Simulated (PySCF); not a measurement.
# How methods differ on the ionisation energy of Cf⁹²⁺

Cf⁹²⁺ [He] 2s2 2p2 [2p1/2^2, M_J = 0] → Cf⁹³⁺ [He] 2s2 2p1 [2p1/2^1, M_J = 1/2], as a difference of total energies. All numbers are calculated (PySCF 2.14, the two-component X2C-1e Hamiltonian, in an uncontracted even-tempered set (16 s from 98 bohr⁻², ratio 2.4; 14 p from 130 bohr⁻², ratio 2.4; 5 d from 410 bohr⁻², ratio 2.6; 4 f from 610 bohr⁻², ratio 2.6)). Correlated levels: nothing frozen; the 26 highest virtual spinors dropped. "Screened" scales the spin-orbit matrix elements by Boettger's factors to mimic the two-electron term; Breit and QED terms are absent.

```json
{"method": "GHF (spin-free)", "ionisation energy (eV)": "32451.0"}
{"method": "GMP2 (spin-free)", "ionisation energy (eV)": "32451.7"}
{"method": "GHF (screened spin-orbit)", "ionisation energy (eV)": "36545.3"}
{"method": "GMP2 (screened spin-orbit)", "ionisation energy (eV)": "36547.5"}
```

Question: How much does correlation contribute at GMP2 (screened spin-orbit)?

Answer: 36547.5 − (36545.3) = 2.2 eV, measured against GHF (screened spin-orbit).

For this ion Breit and QED terms and the two-electron picture change, all absent here, outweigh the correlation shift from GHF to GMP2.

The spin-free rows relax to the high-spin LS determinant and lack the spin-orbit shift.

The labels give the starting determinants; with spin-orbit coupling the two ends relaxed to ⟨J²⟩ = 0.00, ⟨L²⟩ = 1.33, ⟨S²⟩ = 1.33 and ⟨J²⟩ = 0.75, ⟨L²⟩ = 2.00, ⟨S²⟩ = 0.75.

For comparison: 36500 ± 400 eV (theoretical estimate listed by NIST; NIST Atomic Spectra Database, ionization energies).
